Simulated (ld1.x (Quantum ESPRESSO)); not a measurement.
Cm: excitation energies, all-electron against PAW

```
Element                 : curium (Cm)
Generator               : ld1.x (Quantum ESPRESSO) 7.5
Type                    : PAW
Functional              : PBEsol
Relativity              : scalar-relativistic
Frozen core             : [Rn]
Valence charge          : 10
Reference configuration : 5f7 6d1 7s2 7p0
Partial waves           : 7s (bound): rcut 2.50, rcutus 3.45 bohr; 7s channel at 0.05 Ry: rcut 2.50, rcutus 3.45 bohr; 7p (bound, empty): rcut 4.20, rcutus 4.60 bohr; 7p channel at 3.15 Ry: rcut 4.20, rcutus 4.60 bohr; 6d (bound): rcut 4.30, rcutus 4.70 bohr; 6d channel at 1.45 Ry: rcut 4.30, rcutus 4.70 bohr; 5f (bound): rcut 1.05, rcutus 1.35 bohr; 5f channel at -0.05 Ry: rcut 1.05, rcutus 1.35 bohr
Local potential         : all-electron potential smoothed inside 1.45 bohr (lloc = -1)
Core correction         : Bessel-smoothed model core inside 0.95 bohr
Augmentation charge     : BESSEL, radius 0.90 bohr
```

Energies are relative to the spin-unpolarised reference configuration 5f7 6d1 7s2 7p0; without spin polarisation the order of configurations can differ from experiment. Not all tests gave a result: test run stopped at test 5 of 7 (negative rho).

Its overlap operator is not positive definite in a basis up to 400 Ry (lowest eigenvalue s -0.22, p -0.38), so the file is unfit for use: the generalised eigenproblem breaks down once the basis is large enough, and its test numbers describe a broken file.

```json
{"valence configuration": "5f7 6d1 7s1 7p0", "charge": "+1", "ΔE all-electron (eV)": "7.178", "error AE − PS (meV)": "+175"}
{"valence configuration": "5f7 6d1 7s0 7p0", "charge": "+2", "ΔE all-electron (eV)": "19.984", "error AE − PS (meV)": "+928"}
{"valence configuration": "5f7 6d0 7s0 7p0", "charge": "+3", "ΔE all-electron (eV)": "38.690", "error AE − PS (meV)": "-198"}
{"valence configuration": "5f8 6d1 7s0 7p0", "charge": "+1", "ΔE all-electron (eV)": "5.587", "error AE − PS (meV)": "+207"}
```

Levels in the configuration 5f7 6d1 7s0 7p0:

```json
{"level": "5f", "all-electron (eV)": "-20.673", "pseudo (eV)": "-20.856"}
{"level": "6d", "all-electron (eV)": "-14.501", "pseudo (eV)": "-18.062"}
```

These tests converged, but a pseudo level misses the all-electron one widely, so the file describes the atom poorly there or has found another state: 5f7 6d1 7s0 7p0: 6d by 3.6 eV (a node warning on the way); 5f8 6d1 7s0 7p0: 6d by 2.0 eV (a node warning on the way).

The ghost test of this file was not conclusive.

Time and hardware: the run behind this took 3.2 s on one thread (processor not recorded).
